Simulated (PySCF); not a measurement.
tert-butanol (C$_{4}$H$_{10}$O), singlet, geometry from GFN2-xTB. Base run: DF-CAMB3LYP/def2-SV(P) (PySCF).

Here is a job for PySCF.
```python
from pyscf import gto, scf, dft

mol = gto.Mole()
mol.atom = '''
    C    -0.09595435   -1.37900221   -0.63235794
    C    -0.00858858    0.00214056    0.02848589
    C    -0.50866758    1.07957765   -0.94154145
    C     1.42871705    0.29720240    0.45618667
    O    -0.78289461    0.02189772    1.21917324
    H     0.54676794   -1.42221073   -1.50718596
    H     0.21686821   -2.14623198    0.07195239
    H    -1.11835375   -1.59064795   -0.94283205
    H    -0.48794541    2.05242328   -0.45605771
    H     0.12084258    1.11507526   -1.82626732
    H    -1.53138047    0.86979942   -1.25225042
    H     2.08967227    0.29979049   -0.40550846
    H     1.76209921   -0.45800822    1.16245756
    H     1.47267483    1.26612584    0.94563571
    H    -1.70112776   -0.16080754    0.99203142
'''
mol.basis = 'def2-sv(p)'
mol.verbose = 3
mol.build()

mf = dft.RKS(mol)
mf.xc = 'camb3lyp'
mf = mf.density_fit(auxbasis='def2-universal-jkfit')
mf.kernel()
```

Variants of this job, named by their change:

| change | basis functions | E (Eh) | HOMO (eV) | HOMO-LUMO gap (eV) | dipole (D) | core-seconds (rough) |
|---|---|---|---|---|---|---|
| base | 90 | -233.34460 | -8.95 | 11.20 | 1.54 | 8 |
| basis = LANL2DZ | 65 | -233.51411 | -8.92 | 12.41 | 2.00 | 7 |
| basis = 6-31G* | 90 | -233.53823 | -8.76 | 11.92 | 1.50 | 9 |
| basis = 6-31+G* | 110 | -233.55189 | -9.19 | 10.04 | 1.76 | 9 |
| basis = 6-31G** | 120 | -233.55617 | -8.77 | 11.94 | 1.48 | 10 |
| basis = pc-1 | 120 | -233.51155 | -9.12 | 11.15 | 1.58 | 10 |
| basis = pcseg-1 | 120 | ___ | -9.12 | ___ | 1.58 | 10 |
| basis = def2-SVP | 120 | ___ | ___ | ___ | ___ | 10 |
| basis = cc-pVDZ | 120 | -233.55259 | -8.86 | 11.24 | 1.39 | 10 |
| basis = 6-311G** | 150 | -233.61847 | -9.05 | 10.95 | 1.51 | 10 |
| basis = 6-311++G** | ___ | ___ | ___ | ___ | ___ | 20 |
| basis = def2-SVPD | ___ | ___ | ___ | ___ | 1.66 | 20 |
| basis = 6-311+G(2d,p) | 195 | -233.62980 | -9.24 | 9.97 | 1.66 | 20 |

Task: Some entries are withheld; supply them.

Result: 
- basis = pcseg-1, E (Eh): -233.50836
- basis = pcseg-1, HOMO-LUMO gap (eV): 11.07
- basis = def2-SVP, E (Eh): -233.37518
- basis = def2-SVP, HOMO (eV): -8.94
- basis = def2-SVP, HOMO-LUMO gap (eV): 11.21
- basis = def2-SVP, dipole (D): 1.49
- basis = 6-311++G**, basis functions: 180
- basis = 6-311++G**, E (Eh): -233.62453
- basis = 6-311++G**, HOMO (eV): -9.25
- basis = 6-311++G**, HOMO-LUMO gap (eV): 9.52
- basis = 6-311++G**, dipole (D): 1.73
- basis = def2-SVPD, basis functions: 183
- basis = def2-SVPD, E (Eh): -233.39844
- basis = def2-SVPD, HOMO (eV): -9.30
- basis = def2-SVPD, HOMO-LUMO gap (eV): 10.39

Totals compare only among sets that treat the same electrons; sets with core potentials leave the core out.
